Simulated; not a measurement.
The silver ion Ag+, 46 electrons, occupied as [Kr] 4d9 5s1 (not the ground configuration). All-electron calculation, non-relativistic Kohn-Sham, PBE, spin-polarised, spherical densities, point nucleus; open shells are filled with parallel spins first (spin-orbit coupling, left out, can overturn this in heavy ions); relativity is left out, which matters for an element this heavy. Program: a radial shooting solver on a logarithmic mesh with Libxc functionals.

Unscreened Slater integrals over Kohn-Sham orbitals (hartree). They are taken over the spin-up orbitals. Empty in this configuration: 5p.

| integral | value |
|---|---|
| F0(5s,5s) | 0.32263 |
| F0(5s,4d) | 0.39643 |
| G2(5s,4d) | 0.058648 |
| F0(5s,4p) | 0.40869 |
| G1(5s,4p) | 0.023510 |
| F0(5s,4s) | 0.41116 |
| G0(5s,4s) | 0.015880 |
| F0(5s,5p) | 0.28363 |
| G1(5s,5p) | 0.18318 |
| F0(4d,4d) | 0.68895 |
| F2(4d,4d) | 0.34008 |
| F4(4d,4d) | 0.22135 |
| F0(4d,4p) | 0.77298 |
| F2(4d,4p) | 0.38030 |
| G1(4d,4p) | 0.47971 |
| G3(4d,4p) | 0.29279 |
| F0(4d,4s) | 0.79296 |
| G2(4d,4s) | 0.35744 |
| F0(4d,5p) | 0.32545 |
| F2(4d,5p) | 0.082956 |
| G1(4d,5p) | 0.033413 |
| G3(4d,5p) | 0.027305 |
| F0(4p,4p) | 0.89206 |
| F2(4p,4p) | 0.46770 |
| F0(4p,4s) | 0.92232 |
| G1(4p,4s) | 0.62920 |
| F0(4p,5p) | 0.33229 |
| F2(4p,5p) | 0.060846 |
| G0(4p,5p) | 0.011131 |
| G2(4p,5p) | 0.013975 |
| F0(4s,4s) | 0.95610 |
| F0(4s,5p) | 0.33375 |
| G1(4s,5p) | 0.014663 |
| F0(5p,5p) | 0.25728 |
| F2(5p,5p) | 0.13698 |

Derived for the open shells (J is the average intra-shell exchange parameter used in DFT+U). 4d: Racah B = F2/49 - 5 F4/441 = 0.004431 hartree, C = 35 F4/441 = 0.01757 hartree, C/B = 3.96, F4/F2 = 0.651, J = (F2 + F4)/14 = 0.04010 hartree.

Timing: the calculation behind this took 0.27 s (wall time) on one thread (processor not recorded).
